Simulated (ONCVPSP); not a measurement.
**LDA (Perdew-Zunger) ONCV dataset for Am (Z = 95), scalar-relativistic all-electron reference.**

americium, optimised norm-conserving Vanderbilt (ONCV), made with ONCVPSP 4.0.1 (LDA (Perdew-Zunger), scalar-relativistic). Core [Xe] 4f14 5d10, reference 5f6 6s2 6p6 6d1 7s2. Waves: 6s+7s: rc 2.05 bohr, ncon 4, nbas 7, qcut 5.1 1/bohr, 2 projectors; 6p: rc 2.25 bohr, ncon 4, nbas 8, qcut 7.1 1/bohr, 3 projectors, debl 4 Ha; 6d: rc 2.80 bohr, ncon 4, nbas 8, qcut 4.1 1/bohr, 2 projectors, debl 1.6 Ha; 5f: rc 1.85 bohr, ncon 4, nbas 8, qcut 9.5 1/bohr, 2 projectors, debl 3.7 Ha. Local part: polynomial inside 1.85 bohr (lpopt 5, dvloc0 4 Ha). Core correction: Teter function, fcfact 4.75, rcfact 1.7.

All-electron outer shells of the reference configuration (LDA (Perdew-Zunger), scalar-relativistic, ld1.x):

```
shell  level (eV)  outermost node (bohr)  outermost maximum (bohr)
   5d     -115.65                   0.41                      0.75
   6s      -54.25                   0.73                      1.26
   6p      -25.48                   0.83                      1.50
   5f       -6.12                   0.41                      0.95
   7s       -4.63                   1.64                      3.27
   6d       -2.27                   1.00                      2.30
```

Problem. Does the generator finish with these settings?

Solution. Yes, a potential is produced and its reference levels are reproduced.

Problem. Estimate the cutoffs (Ha) at which the residual kinetic energy of the hardest occupied pseudo-wave falls to 1 and 0.1 mHa per electron.

Solution. 36 Ha and 40 Ha.

Problem. What does a ghost test show?

Solution. No bound ghost flagged; no localised positive-energy state flagged.

Problem. Which valence shell sets the plane-wave cutoff?

Solution. 5f: 36 Ha for 1 mHa per electron, against 15 Ha for 6p.

Problem. Tests: 5f7 6s2 6p6 6d0 7s2; 5f7 6s2 6p6 6d0 7s1; 5f7 6s2 6p6 6d0 7s0; 5f7 6s2 6p6 6d0 7s1 7p1. Which has the largest error in its energy relative to the reference configuration, and how large is it?

Solution. 5f7 6s2 6p6 6d0 7s2, with -37 meV (all-electron minus pseudo) on -2.61 eV.

The ONCVPSP run behind this took 6.3 s (wall time) on one thread (processor not recorded). The command was `oncvpsp.x < Am.dat > Am.out`.
